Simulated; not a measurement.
Cartesian coordinates in Å:
```
C -0.2987 1.8184 3.5913
C -0.8493 1.5669 2.4119
O -0.2454 0.8119 1.4705
C -0.9838 0.6511 0.2662
C -0.1963 -0.2047 -0.6725
C 0.7068 0.3692 -1.5594
C 1.4578 -0.4242 -2.4121
C 1.3107 -1.8033 -2.3844
C 0.4117 -2.3846 -1.5023
C -0.3372 -1.5872 -0.6516
H -0.8286 2.4296 4.3076
H 0.6741 1.4242 3.8566
H -1.8277 1.9609 2.1406
H -1.9505 0.1833 0.4895
H -1.1730 1.6345 -0.1812
H 0.8226 1.4479 -1.5785
H 2.1580 0.0340 -3.1011
H 1.8953 -2.4253 -3.0526
H 0.2926 -3.4617 -1.4789
H -1.0392 -2.0409 0.0404
```

Charge 0, multiplicity 1.

(1) List the ωB97M-V/def2-TZVPP orbital energies in eV. (An estimate is asked.)

## Answers

(1) The calculation gave: Occupied: -526.78, -283.11, -282.87, -281.84, -281.67, -281.67, -281.66, -281.65, -281.64, -280.82, -32.59, -27.06, -24.90, -23.83, -23.66, -21.81, -19.86, -19.27, -18.97, -17.42, -16.82, -16.27, -15.73, -15.01, -14.81, -14.38, -13.90, -13.55, -13.12, -12.43, -12.33, -11.93, -11.84, -9.55, -9.48, -8.77. Lowest empty: 1.51, 1.68, 2.71, 2.87, 3.28, 3.71, 3.83, 4.18.

Wall time of a run on this molecule (20 atoms): wB97M-V/def2-TZVPP single point, 6 s. It ran on one NVIDIA H100 GPU, with 6 threads (processor not recorded). The GPU was shared, and the program was a development build.
